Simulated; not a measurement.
One change: `[OH][GeH2][C]1=CN1` becomes `FC1=CN1`.

PBE0-D4/def2-TZVP geometries, multiplicity 1. Each molecule was computed in one conformer, which needn't be the lowest.

Scalar relativity is left out up to krypton.

| property | `[OH][GeH2][C]1=CN1` |
| --- | --- |
| HOMO–LUMO gap (B3LYP/def2-TZVPP) / eV | 4.85 |
| HOMO energy (PBE0/def2-TZVPP) / eV | -6.20 |
| HOMO energy (PBE/def2-TZVPP) / eV | -4.92 |
| HOMO energy (ωB97M-V/def2-TZVPP) / eV | -8.49 |
| size of the dipole moment (B3LYP/def2-TZVPP) / D | 0.77 |
| LUMO energy (PBE/def2-TZVPP) / eV | -1.85 |

Problem. What does the change do to each property? (An estimate is asked.)

Solution. Computed: 
```json
{"property": "HOMO–LUMO gap (B3LYP/def2-TZVPP) / eV", "`FC1=CN1`": "6.09", "shift": "1.24"}
{"property": "HOMO energy (PBE0/def2-TZVPP) / eV", "`FC1=CN1`": "-6.45", "shift": "-0.25"}
{"property": "HOMO energy (PBE/def2-TZVPP) / eV", "`FC1=CN1`": "-5.11", "shift": "-0.19"}
{"property": "HOMO energy (ωB97M-V/def2-TZVPP) / eV", "`FC1=CN1`": "-8.76", "shift": "-0.27"}
{"property": "size of the dipole moment (B3LYP/def2-TZVPP) / D", "`FC1=CN1`": "1.66", "shift": "0.89"}
{"property": "LUMO energy (PBE/def2-TZVPP) / eV", "`FC1=CN1`": "-0.90", "shift": "0.95"}
```

With PBE0 the HOMO falls by 0.25 eV and the LUMO rises by 1.04 eV, so the gap widens by about 1.29 eV. PBE moves the HOMO by -0.19 eV and ωB97M-V by -0.27 eV. Dipoles are sizes alone; their direction can turn.

B3LYP here is the variant with VWN-RPA as its local correlation; programs differ in this.

Positive LUMOs are unbound, so they and the gaps depend on the basis.

Wall times of runs on species here (6 to 10 atoms): PBE0-D4/def2-TZVPP single point (2 runs), 1.1 to 3.1 s each on 2 to 4 threads; B97M-V/def2-TZVPP single point, 4.2 s on 2 threads; wB97M-V/def2-TZVPP single point (2 runs), 4.9 to 12 s each on 2 to 4 threads; PBE0-D4/def2-TZVP relaxation (2 runs), 17 to 46 s each on 2 to 4 threads; PBE0-D4/def2-TZVP vibrational analysis, 35 s on 2 threads. They ran on Arm Neoverse V1 or Arm Neoverse V2. The hosts were shared with other jobs. The program was a development build.
